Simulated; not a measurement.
Relaxation path of [Cl4HSi2]+ (intended: bonds 4 Cl–Si, 1 H–Si, 1 Si–Si) (torsions set: Cl1-Si2-Si4-Cl5 = 90 deg). Method: PBE0/def2-TZVP, restricted as run.

```xyz
7

Cl     2.1204    -1.9535    -0.1235
Si     1.2828    -0.1901     0.0743
Cl     2.5118     1.2885     0.4637
Si    -1.1106     0.0836    -0.1330
Cl    -1.8963    -0.1506     1.6764
Cl    -1.4110     1.8960    -0.8962
H     -1.4969    -0.9738    -1.0619
```
Charge +1, spin multiplicity 1.

Energy above the end point at the optimiser's evaluations (trial steps that it rejected included):

| evaluation | kcal/mol |
|---|---|
| 1 | 0.90 |
| 2 | 0.34 |
| 4 | 0.08 |
| 5 | 0.02 |
| 7 | 0.02 |
| 8 | 0.01 |
| 10 | 0.00 |
| 11 | 0.00 |
| 13 | 0.00 |
| 14 | 0.00 |
| 16 | 0.00 |
| 17 | 0.00 |

Distances along the way (Å):

```tsv
evaluation	Si4–Cl5	Si2–Si4	Si4–Cl6
1	1.99	2.42	1.99
4	2.01	2.41	2.00
7	2.01	2.40	2.00
10	2.01	2.40	2.00
13	2.01	2.40	2.00
17	2.01	2.40	2.00
```

Outcome: the intended bonds are there; very flat minimum (lowest mode 7 cm⁻¹; its symmetry is not resolved) (C1).
